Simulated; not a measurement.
Job for the program: R-r2SCAN/def2-TZVPP on BH5S (SMILES B.S), atoms moved off the minimum.

Input:
```yaml
crystal:
  periodic: [false, false, false]
  atoms:
    - {symbol: B, position_ang: [-1.26446170, -0.67801764, -0.02116710]}
    - {symbol: H, position_ang: [-1.23601087, -1.11977221, 1.05128390]}
    - {symbol: H, position_ang: [-2.03774255, 0.30686884, -0.04713161]}
    - {symbol: H, position_ang: [-1.12247553, -1.42490060, -0.99672250]}
    - {symbol: S, position_ang: [0.55349750, 0.36275165, -0.00698665]}
    - {symbol: H, position_ang: [1.46621369, -0.74629289, 0.00892239]}
    - {symbol: H, position_ang: [0.63336800, 0.71211609, -1.19938084]}
basis:
  gaussian:
    orbitals: def2-TZVPP
hamiltonian:
  xc: {name: r2SCAN}
scf: {lower_state_search: off}
output: {forces: true}
```

Task: What total energy does the run end on?

Result: -425.9761 hartree.
